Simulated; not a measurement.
The structure below was handed to an optimiser as a first guess. Tellurium hexafluoride (intended: SMILES F[Te](F)(F)(F)(F)F), positions of Te2 and F5 exchanged.

```xyz
7

F      0.9971    -1.4695    -0.6220
Te    -0.9120     0.0566    -1.6432
F      1.3299     1.1612    -0.6586
F     -1.3040    -1.1696     0.6857
F     -0.0017     0.0017    -0.0012
F      0.8846    -0.0665     1.6583
F     -0.9941     1.4861     0.5811
```
Charge 0, spin multiplicity 1.

Level of theory: PBE0/def2-TZVP with def2 ECPs, restricted.

After 28 energy evaluations the energy has fallen by 18.51 eV and it ends as a complex of F4Te + F2 (closest contact F4···F5 3.1 Å), SMILES FF.F[Te](F)(F)F. Against the start: No longer counted as bonds: Te2–F5 (1.88 → 4.01 Å). Newly counted as bonds: F1–Te2 (2.65 → 1.91 Å), Te2–F3 (2.69 → 1.84 Å), Te2–F4 (2.66 → 1.85 Å), Te2–F7 (2.65 → 1.91 Å), F5–F6 (1.88 → 1.38 Å). The end point (Cs): very flat minimum (lowest mode 4 cm⁻¹; its symmetry is not resolved).

Final geometry:
```xyz
7

F      0.3686    -1.3722    -1.8785
Te    -0.7594     0.1164    -1.4766
F      0.7752     0.8748    -0.7890
F     -1.3146    -0.9117    -0.0476
F      0.7146    -0.4536     2.2098
F      1.8717     0.2070     2.5524
F     -1.6563     1.5393    -0.5704
```

Another start of this set ends 4.39 eV lower at this level (the intended structure, SMILES F[Te](F)(F)(F)(F)F; Oh). Distances between the pieces and their soft modes are only loosely converged. Bonds are judged by distance (1.2 times the sum of covalent radii, 1.32 for bridging hydrogen, 1.5 where pieces are held stiffly; atoms across a flat four-ring of two O, N, S or halogen bridges, and doubly bridged s-block atoms, are not joined).
